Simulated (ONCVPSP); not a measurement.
LDA (Perdew-Wang 92) ONCV dataset for hafnium (Hf), scalar-relativistic all-electron reference.

Input for ONCVPSP 4.0.1:

```
# ATOM AND REFERENCE CONFIGURATION
# atsym  z   nc   nv     iexc    psfile
  Hf 72.00   12    2  -001012      upf
#
#   n    l    f
    1    0    2.00
    2    0    2.00
    2    1    6.00
    3    0    2.00
    3    1    6.00
    3    2   10.00
    4    0    2.00
    4    1    6.00
    4    2   10.00
    4    3   14.00
    5    0    2.00
    5    1    6.00
    5    2    2.50
    6    0    1.50
#
# PSEUDOPOTENTIAL AND OPTIMIZATION
# lmax
    2
#
#   l,   rc,      ep,       ncon, nbas, qcut
    0    2.15    0.00    4    8    2.70
    1    2.15    0.38    3    7    4.20
    2    2.50    0.00    4    9    7.30
#
# LOCAL POTENTIAL
# lloc, lpopt,  rc(5),   dvloc0
    4    5    2.10    2.00
#
# VANDERBILT-KLEINMAN-BYLANDER PROJECTORs
# l, nproj, debl
    0    3    0.70
    1    1    1.90
    2    2    3.70
#
# MODEL CORE CHARGE
# icmod, fcfact, rcfact
    0    0.00    0.00
#
# LOG DERIVATIVE ANALYSIS
# epsh1, epsh2, depsh
   -2.00    5.00    0.02
#
# OUTPUT GRID
# rlmax, drl
    6.00    0.01
#
# TEST CONFIGURATIONS
# ncnf
    4
# nvcnf
#   n    l    f
    2
    5    2    2.00
    6    0    2.00
#
    2
    5    2    2.00
    6    0    1.00
#
    2
    5    2    2.00
    6    0    0.00
#
    2
    5    2    3.00
    6    0    1.00
#
```

Command:

```bash
oncvpsp.x < Hf.dat > Hf.out
```

Resulting log (shortened: citation, most of the input echo, consistency checks and plot data are left out):

```
ONCVPSP  (Optimized Norm-Conservinng Vanderbilt PSeudopotential)
scalar-relativistic version 4.0.1

#   n    l    f        energy (Ha)
    1    0    2.00    -2.3972126E+03
    2    0    2.00    -4.0998740E+02
    2    1    6.00    -3.6012610E+02
    3    0    2.00    -9.3375384E+01
    3    1    6.00    -7.8482097E+01
    3    2   10.00    -6.0824698E+01
    4    0    2.00    -1.8765257E+01
    4    1    6.00    -1.3876868E+01
    4    2   10.00    -7.5598824E+00
    4    3   14.00    -5.9835762E-01
    5    0    2.00    -2.4407056E+00
    5    1    6.00    -1.2865427E+00
    5    2    2.50    -9.0783110E-02
    6    0    1.50    -1.8602804E-01

Reference configufation results
  iterations    35
  all-electron total energy (Ha)   -1.50691545D+04

Begin loop to  construct optimized pseudo wave functions
and semi-local pseudopoentials for all angular momenta

   Wellstate for l =  0  n =  7
     eigenvalue =   0.5140
     asymptotic potential =   1.0140
     half-point radius =  5.3960

   Wellstate for l =  0  n =  8
     eigenvalue =   1.2140
     asymptotic potential =   1.7140
     half-point radius =  5.7395

Calculating optimized projector #   1

 for l=   0

    Fraction of norm inside rc  0.116103
    Optimizing pswf for qcut=   2.70 a_B^-1,  ecut=   3.64 Ha

optimize: ERROR ps0norm > uunorm, code will stop
```

The run stopped because the continuity conditions at rc already need more norm inside rc than the all-electron wave has, so norm conservation cannot be met.

The run took about 0.42 s on one core of a shared server CPU.
